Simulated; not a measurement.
Species: Db XVII. Configuration: [Xe] 4f14 5d10 5f(5/2: 6, 7/2: 2) 6s1 6p(1/2: 2, 3/2: 0) (not the ground configuration). Method: Dirac Kohn-Sham, relativistic LDA (MacDonald-Vosko exchange, VWN5 correlation), spin-unpolarised, spherical densities, finite nucleus; Fermi nuclear charge, rms radius 5.96 fm (estimated from 0.836 A^(1/3) + 0.57 fm); computed with a radial shooting solver on a logarithmic mesh with Libxc functionals.

Spin-orbit splittings of the eigenvalues, e(l+1/2) - e(l-1/2), with zeta = 2 splitting/(2l+1) and mean radii in bohr:

shell,occ.,splitting (eV),zeta (eV),<r> j=l-1/2,<r> j=l+1/2
2p,6,7432,4955,0.03617,0.04826
3p,6,1773,1182,0.1116,0.1332
3d,10,329.0,131.6,0.1139,0.1199
4p,6,493.6,329.1,0.2539,0.2942
4d,10,85.50,34.20,0.2863,0.2975
4f,14,24.60,7.029,0.2776,0.2828
5p,6,137.8,91.89,0.5249,0.6027
5d,10,21.17,8.467,0.6399,0.6629
5f,8,4.566,1.304,0.7564,0.7683
6p,2,38.65,25.76,1.039,1.166

The calculation behind this took 0.24 s on one thread (processor not recorded).
